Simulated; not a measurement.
Ionisation ladder of caesium, from Cs XXIX to Cs XXXVI. Each ion is in the ground configuration listed by NIST, and IE = E(next ion) - E(this ion). Calculated with a radial shooting solver on a logarithmic mesh with Libxc functionals: Dirac Kohn-Sham, BLYP, spin-unpolarised, spherical densities, finite nucleus; open shells are shared between the two j in proportion to 2j + 1; Fermi nuclear charge, rms radius 4.8041 fm.

species    configuration  IE, Delta-SCF (eV)  <r> HOMO (bohr)  IE, NIST (eV)    kind  error (eV)
Cs XXIX         [Ar] 3d9              1683.3            0.263           1672  theory       +11.3
Cs XXX          [Ar] 3d8              1769.2            0.260           1757  theory       +12.2
Cs XXXI         [Ar] 3d7              1856.5            0.257           1848  theory        +8.5
Cs XXXII        [Ar] 3d6              1945.4            0.254           1936  theory        +9.4
Cs XXXIII       [Ar] 3d5              2035.7            0.251           2029  theory        +6.7
Cs XXXIV        [Ar] 3d4              2127.5            0.248           2137  theory        -9.5
Cs XXXV         [Ar] 3d3              2220.8            0.245           2230  theory        -9.2
Cs XXXVI        [Ar] 3d2              2315.4            0.243           2329  theory       -13.6

Reference values: NIST Atomic Spectra Database (exp. = measured, semi-emp. = semi-empirical, theory = theoretical value adopted there). The ionisation energy per charge of the ion left behind rises most, in proportion, at Cs XXX ([Ar] 3d8), from 58.046 to 58.972 eV. Spin polarisation and multiplet splitting are left out, so open shells lie too high by an amount that depends on their filling. Sharing an open shell by 2j + 1 raises it above the true ground level by a part of the spin-orbit splitting, which enters the differences from NIST.

Beside tabulated values, note that spin-unpolarised runs miss the spin-polarisation part of the exchange energy of open shells.

Timing: 9 timed runs behind this took 0.08 to 3.7 s of wall time each (median 0.08 s), on one thread (processor not recorded).
